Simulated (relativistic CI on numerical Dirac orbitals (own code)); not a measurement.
**Radial parameters of Rn13+**

Method of calculation: Dirac-Coulomb-Breit CI, KLI orbitals optimised for each configuration, model QED (radiative potential, 1s self-energy scaled to tabulated hydrogen-like ionisation energies), unscaled Slater integrals (own radial code, finite nucleus).

Slater integrals F^k, G^k are unscaled and averaged over j, outside the closed core [Kr] 4d10 4f14; ζ comes from projecting the Hamiltonian with its Breit term on Σ l·s of the shell.

- 5s2 5p6 5d5: F^2(5d,5d) = 110260, F^4(5d,5d) = 75638, ζ(5d) = 17600 cm⁻¹; <r>(5d) = 0.9593, <r^2>(5d) = 1.034 (bohr units).
- 5s2 5p6 5d4 5f: F^2(5d,5d) = 110470, F^4(5d,5d) = 75780, ζ(5d) = 17842, F^2(5d,5f) = 91722, F^4(5d,5f) = 60907, G^1(5d,5f) = 110650, G^3(5d,5f) = 69746, G^5(5d,5f) = 50352, ζ(5f) = 1643 cm⁻¹; <r>(5d) = 0.9567, <r^2>(5d) = 1.029, <r>(5f) = 1.2, <r^2>(5f) = 1.632 (bohr units).
- 5s2 5p5 5d6: ζ(5p) = 191290, F^2(5d,5d) = 110440, F^4(5d,5d) = 75765, F^2(5p,5d) = 115460, G^1(5p,5d) = 142520, G^3(5p,5d) = 90510, ζ(5d) = 17796 cm⁻¹; <r>(5p) = 0.8295, <r^2>(5p) = 0.7703, <r>(5d) = 0.9573, <r^2>(5d) = 1.03 (bohr units).

(1) Give the Racah parameters of the d shell in 5s2 5p6 5d5.

Averages of the first 10 configurations, taken without configuration mixing, which lowers the lowest level and can move excited configurations by several eV; other configurations of the list can lie among them:

```tsv
Configuration	Parity	States	Average energy above the lowest level (eV)
5s2 5p6 5d5	even	252	13.4
5s2 5p6 5d4 5f	odd	2940	104.0
5s2 5p5 5d6	odd	1260	110.7
5s2 5p6 5d4 6s	even	420	74.2
5s2 5p6 5d4 6p	odd	1260	101.2
5s 5p6 5d6	even	420	190.9
5s2 5p6 5d3 6s 6p	odd	1440	163.7
5s2 5p6 5d3 5f 6s	odd	3360	166.5
5s2 5p6 5d4 7s	even	420	155.8
5s2 5p6 5d3 6s2	even	120	138.1
```

Answers

(1) B = F²/49 − 5F⁴/441 = 1393 cm⁻¹ and C = 35F⁴/441 = 6003 cm⁻¹.

Timing: the calculation behind this took 2.1 s on one thread of Intel Xeon Platinum 8375C (Ice Lake). The host was shared with other jobs, which can slow a run.
